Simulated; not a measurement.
Reactions of `BCSCF`.

Computed with an electronic-structure code on PBE0-D4/def2-TZVP structures; ΔE is electronic, products minus reactants. CCSD(T)/CBS is the MP2 limit (def2-TZVPP, def2-QZVPP) plus CCSD(T) − MP2 in def2-TZVPP, frozen cores. This one scheme is used for every species. Functionals use def2-TZVPP. Elements past krypton have def2 core potentials. For Sn outer-core shells are correlated without core-valence functions, which leaves a few kJ/mol of doubt a bond. One conformer a species, not always the lowest.

| reaction | PBE0-D4 (kJ/mol) | ωB97X-V (kJ/mol) | CCSD(T)/CBS(def2) (kJ/mol) |
| --- | --- | --- | --- |
| `BCSCF` + `O=CO` → `O=COCF` + `BCS` | 30 | 25 | 28 |
| `BCSCF` + `OCO` → `BCOCO` + `FCS` | 43 | 39 | 45 |
| `BCSCF` + `C[SiH2]CF` → `BC[SiH2]CF` + `CSCF` | -17 | -14 | -16 |
| `BCSCF` + `C[SiH](S)Cl` → `BS[SiH](C)Cl` + `CSCF` | -91 | -86 | -89 |
| `BCSCF` + SiH₄ → `FCSC[SiH3]` + BH₃ | 22 | 20 | 17 |
| `BCSCF` + `NB(N)O` → `NB(O)NCF` + `BCS` | 1 | -1 | 3 |
| `BCSCF` + `NC(=O)S` → `BNC(=O)S` + `CSCF` | -120 | -120 | -124 |
| `BCSCF` + H₂S → `BCS` + `FCS` | 16 | 16 | 17 |
| `BCSCF` + `CC(O)=S` → `BCC(O)=S` + `CSCF` | 23 | 26 | 24 |
| `BCSCF` + `F[CH2][SnH3]` → `[BH2][SnH2][CH2]F` + `CSCF` | 17 | 18 | 12 |

Largest T1 diagnostic: 0.017, for `CC(O)=S`.

Wall times of runs on species here (3 to 13 atoms): PBE0-D4/def2-TZVPP single point (24 runs), 0.25 to 4.5 s each; PBE0-D4/def2-TZVP vibrational analysis (17 runs), 2.9 s to 3.1 min each. They ran on 2 to 4 threads of various AMD EPYC, Arm Neoverse and Intel Xeon processors (where recorded). Some hosts were shared, so the times are rough. The program was a development build.
